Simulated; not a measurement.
The numbers below are computed, except where a source is named.
Q: Ionisation of Fm+, [Rn] 5f12 7s1, to Fm2+, [Rn] 5f12, under several functionals. Dirac Kohn-Sham, spin-unpolarised, spherical densities, finite nucleus; open shells fill j = l - 1/2 first; a radial shooting solver on a logarithmic mesh with Libxc functionals. The NIST Atomic Spectra Database gives 12.4 eV (semi-empirical). Rank these functionals by the error of their Delta-SCF ionisation energy: HCTH/407; PBEsol; exchange-only PBE; LDA (Slater exchange, VWN5 correlation).

A: From best to worst: PBEsol 12.523 eV (+0.123); exchange-only PBE 12.203 eV (-0.197); HCTH/407 12.732 eV (+0.332); LDA (Slater exchange, VWN5 correlation) 12.875 eV (+0.475). Spin polarisation and multiplet splitting are left out, so open shells lie too high by an amount that depends on their filling.

Beside tabulated values, note that spin-unpolarised runs miss the spin-polarisation part of the exchange energy of open shells.

Timing: 8 timed runs behind this took 0.22 to 0.23 s of wall time each (median 0.22 s), on one thread (processor not recorded).
